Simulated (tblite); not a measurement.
Compound: C₆H₃OPS.
Structure used (GFN2-xTB), in Å, numbered top down from 1:
```
atom  x, y, z in Å
C1     3.104    0.317    2.141
C2     2.062    0.305    1.537
C3     0.853    0.295    0.840
P4    -0.509    1.287    1.279
C5    -1.477    0.659   -0.034
C6    -0.929   -0.281   -0.871
C7    -1.593   -0.899   -2.000
O8    -1.100   -1.726   -2.728
S9     0.700   -0.753   -0.525
H10    4.009    0.333    2.671
H11   -2.489    1.001   -0.189
H12   -2.630   -0.537   -2.149
```

Level: GFN2-xTB in tblite, geometry and Hessian alike; calculated harmonic values, unscaled, isolated species. This tight-binding method is rough: wavenumbers can miss measured ones by several per cent, in bad cases by 10 to 20. One conformer, not necessarily the lowest.

Harmonic wavenumbers (cm⁻¹): 80.6, 104.0, 115.3, 160.8, 225.9, 299.5, 361.9, 407.4, 435.4, 438.5, 449.1, 583.3, 634.3, 642.6, 652.1, 691.8, 780.6, 868.6, 907.6, 958.4, 1119.5, 1192.3, 1203.5, 1356.5, 1454.4, 1716.1, 2216.9, 2760.3, 3082.7, 3396.1.

A = 2489, B = 860.3, C = 639.3 MHz; mass 153.964 u (most abundant isotopes); point group Cs, symmetry number 1.

Question: What is the zero-point energy?

Answer: ½Σν̃ = 14648 cm⁻¹ = 175.23 kJ/mol.

Question: Give the ideal-gas entropy at 350 K and 1 bar in the rigid-rotor, harmonic-oscillator model (classical rotation).

Answer: Translation 175.00, rotation 126.86, vibration 117.33: S = 419.2 J/(mol K).

Question: And Cp and H(350 K) − H(0)?

Answer: Cp = 157.05 J/(mol K), of which vibrations give 123.79 (their classical limit is 30 R = 249.4); H(350 K) − H(0) = 34.11 kJ/mol without the zero-point energy, 22.47 from vibrations.

Question: Blend soft modes into free rotors: weight 1/[1 + (100 cm⁻¹/ν̃)⁴] for the oscillator and the rest for a rotor with moment μB/(μ + B), μ = h/(8π²ν), B = 10⁻⁴⁴ kg m². What vibrational entropy results?

Answer: 112.07 J/(mol K) in place of 117.33, which changes −T·S at 350 K by +1.84 kJ/mol.

Question: What must be added to the electronic energy to get the Gibbs energy at 350 K and 1 bar?

Answer: ZPE + [H(350 K) − H(0)] − T·S = 175.23 + 34.11 − 146.72 = 62.62 kJ/mol.

Question: How do the functions run with temperature in this model?

Answer: 
```tsv
T (K)	S (J/(mol K))	Cp (J/(mol K))	H − H(0) (kJ/mol)	G − H(0) (kJ/mol)	ln q(vib)
100	284.2	69.7	4.89	-23.54	1.01
200	345.0	109.6	13.88	-55.11	3.08
300	396.0	143.3	26.59	-92.22	5.28
500	480.8	188.3	60.17	-180.25	9.62
800	578.0	223.9	122.60	-339.79	15.47
1000	629.5	237.8	168.86	-460.69	18.90
```

q(vib) and H(0) count from the zero-point level.

Question: Which modes carry the vibrational entropy at 350 K?

Answer: 80.6 cm⁻¹: 17.54; 104.0 cm⁻¹: 15.44; 115.3 cm⁻¹: 14.60; 160.8 cm⁻¹: 11.91; 225.9 cm⁻¹: 9.22; 299.5 cm⁻¹: 7.09 J/(mol K); the other 24 give 41.53 together.

Hindered rotation and anharmonicity are outside this model. Other conformers, if any are populated, would add a mixing term that is left out.
